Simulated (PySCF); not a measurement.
Isomers of C6H7ClOSi, mass 157.995 u with the commonest isotopes. Method used: CAM-B3LYP/def2-SVPD in PySCF (dipole) on a GFN2-xTB geometry, gas phase. One conformer each, none proved a minimum here; rigid rotors.

**Question.** Order these by radius of gyration √(Σ m r²/M), smallest first.
A. `[CH:1]#[C:2][C:3](=[O:4])/[C:5]([Cl:6])=[CH:7]/[SiH2:8][CH3:9]` with C2–C3–C5–Cl6 -3°, C5–C7–Si8–C9 -73°
B. `[SiH3:1][O:2][C:3]1=[CH:4][CH:5]=[CH:6]/[C:7]1=[CH:8]\[Cl:9]` with Si1–O2–C3–C4 0°
C. `[CH3:1][C:2](=[O:3])[C:4]1=[CH:5][CH:6]=[C:7]([Cl:8])[SiH2:9]1` with C1–C2–C4–C5 0°

**Answer.** A (2.443 Å), C (2.486 Å), B (2.533 Å).

**Question.** Order these by dipole moment, smallest first.
A. `[CH:1]#[C:2][C:3](=[O:4])/[C:5]([Cl:6])=[CH:7]/[SiH2:8][CH3:9]` with C2–C3–C5–Cl6 -3°, C5–C7–Si8–C9 -73°
B. `[SiH3:1][O:2][C:3]1=[CH:4][CH:5]=[CH:6]/[C:7]1=[CH:8]\[Cl:9]` with Si1–O2–C3–C4 0°
C. `[CH3:1][C:2](=[O:3])[C:4]1=[CH:5][CH:6]=[C:7]([Cl:8])[SiH2:9]1` with C1–C2–C4–C5 0°

**Answer.** B (1.65 D), A (2.14 D), C (3.09 D).

**Question.** Order these by rotational constant A, smallest first.
A. `[CH:1]#[C:2][C:3](=[O:4])/[C:5]([Cl:6])=[CH:7]/[SiH2:8][CH3:9]` with C2–C3–C5–Cl6 -3°, C5–C7–Si8–C9 -73°
B. `[SiH3:1][O:2][C:3]1=[CH:4][CH:5]=[CH:6]/[C:7]1=[CH:8]\[Cl:9]` with Si1–O2–C3–C4 0°
C. `[CH3:1][C:2](=[O:3])[C:4]1=[CH:5][CH:6]=[C:7]([Cl:8])[SiH2:9]1` with C1–C2–C4–C5 0°

**Answer.** B (2025 MHz), A (2235 MHz), C (3228 MHz).

| SMILES | point group | Ia (u·Å²) | Ib (u·Å²) | Ic (u·Å²) | κ | μa (D) | μb (D) | μc (D) |
| --- | --- | --- | --- | --- | --- | --- | --- | --- |
| C#CC(=O)/C(Cl)=C/[SiH2]C | C1 | 226.10 | 753.18 | 906.12 | -0.86 | 0.82 | 1.96 | 0.22 |
| CC(=O)C1=CC=C(Cl)[SiH2]1 | Cs | 156.55 | 824.70 | 971.99 | -0.93 | 0.16 | 3.09 | 0.00 |
| [SiH3]OC1=CC=C/C1=C\Cl | Cs | 249.55 | 766.85 | 1010.66 | -0.79 | 1.64 | 0.10 | 0.00 |

Timing: 3 timed runs behind this (TDDFT CAM-B3LYP/def2-SVPD; inputs of 16 atoms) needed 71 s to 2.5 min of wall time each, on one thread of various Arm Neoverse and Intel Xeon processors. The hosts were shared with other jobs, which can slow a run.
